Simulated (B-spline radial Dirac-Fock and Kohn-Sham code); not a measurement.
Compton profile of No⁸⁰⁺

System: No⁸⁰⁺, configuration [Ar] 3d4.

Input file task.json (cfg lists n, l and occupation; rrms is the nuclear radius in fm):

```json
{"items": [{
  "Z": 102,
  "q": 80,
  "cfg": [[1, 0, 2], [2, 0, 2], [2, 1, 6], [3, 0, 2], [3, 1, 6], [3, 2, 4]],
  "A": 259,
  "rrms": 5.8989,
  "do": ["scatter"],
  "s": [0.0, 0.05, 0.1, 0.15, 0.2, 0.25, 0.3, 0.35, 0.4, 0.45, 0.5, 0.6, 0.7, 0.8, 0.9, 1.0, 1.1, 1.2, 1.4, 1.6, 1.8, 2.0, 2.5, 3.0, 3.5, 4.0, 5.0, 6.0],
  "pz": [0, 0.1, 0.2, 0.3, 0.4, 0.5, 0.6, 0.8, 1.0, 1.2, 1.4, 1.6, 1.8, 2.0, 2.5, 3.0, 4.0, 5.0, 7.0, 10.0, 15.0, 20.0, 30.0, 40.0, 60.0, 100.0],
  "hv_scatter": [1000, 5000, 10000, 30000, 50000, 100000, 500000, 1000000]
}]}
```

Command: `python xray_run.py task.json out`

Calculated with a B-spline atomic structure program, using the impulse approximation on configuration-average Dirac-Fock orbitals. pz is in atomic units of momentum; subshell profiles are per electron, for a selection of subshells; open shells are spread over both j values by their weights.

```csv
pz,J total,J 2p1/2,J 3p3/2,J 3d5/2
7,0.4296,0.0106,0.0286,0.0205
10,0.3755,0.0106,0.0238,0.0200
15,0.2740,0.0103,0.0130,0.0174
20,0.1916,0.00973,0.00520,0.0129
30,0.1019,0.00784,0.00161,0.00479
40,0.05949,0.00560,0.00149,0.00144
60,0.02307,0.00239,0.000590,0.000134
100,0.006136,0.000437,5.57e-05,3.08e-06
```

Problem. What is the peak value J(0), and which subshell contributes most to it?

Solution. J(0) = 0.4853. The 3p3/2 subshell gives the largest part, 25 %.

Mean momentum ⟨p⟩ by subshell (a.u.): 1s1/2 138, 2s1/2 49.3, 2p1/2 63.1, 2p3/2 47.1, 3s1/2 25.1, 3p1/2 29.6, 3p3/2 25.0, 3d3/2 29.7, 3d5/2 28.4.
